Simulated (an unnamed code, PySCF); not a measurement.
Dimer: dimethyl selenide (SMILES C[Se]C) (first 9 atoms) with NH3 (SMILES N); geometry from B3LYP-D3(BJ)/def2-TZVP.
(charge 0, multiplicity 1):
```xyz
13

C     -0.799     0.063    -1.832
Se    -0.605     0.357     0.097
C      1.318     0.730     0.103
H     -0.178    -0.773    -2.148
H     -1.845    -0.170    -2.018
H     -0.525     0.964    -2.377
H      1.860    -0.113    -0.322
H      1.587     0.856     1.149
H      1.525     1.638    -0.460
N      0.406     0.156     3.403
H      0.801    -0.215     4.260
H     -0.340     0.792     3.662
H     -0.023    -0.616     2.903
```

Interaction energies are E(AB) − E(A) − E(B) at the monomers' geometry in the complex; basis-set methods are counterpoise corrected.

Correlated levels freeze the cores. Filled d and f shells under p-block atoms count as core. CBS(a, b) extrapolates the correlation energy as X⁻³ and adds the Hartree–Fock energy of set b.

Codes used: unnamed code (Gaussian basis) for Hartree–Fock, density functionals and correlated methods; PySCF for the dispersion terms.

| level | interaction energy (kcal/mol) |
|---|---|
| HF/aug-cc-pVTZ | -0.50 |
| PBE/def2-TZVPPD | -1.97 |
| BLYP-D4/def2-TZVPPD | [?] |
| revPBE-D4/def2-TZVPPD | -2.81 |
| B3LYP/def2-TZVPPD | [?] |
| B3LYP-D3(BJ)/def2-TZVPPD | -2.91 |
| CAM-B3LYP-D3(BJ)/def2-TZVPPD | -2.87 |
| MP2/aug-cc-pVTZ | -2.81 |
| MP2/CBS(aug-cc-pVDZ, aug-cc-pVTZ) + ΔCCSD(T)/aug-cc-pVDZ | -2.85 |

Some entries are withheld; supply them.


- BLYP-D4/def2-TZVPPD, interaction energy (kcal/mol): -2.74
- B3LYP/def2-TZVPPD, interaction energy (kcal/mol): -1.10

The unnamed code is an electronic-structure program.
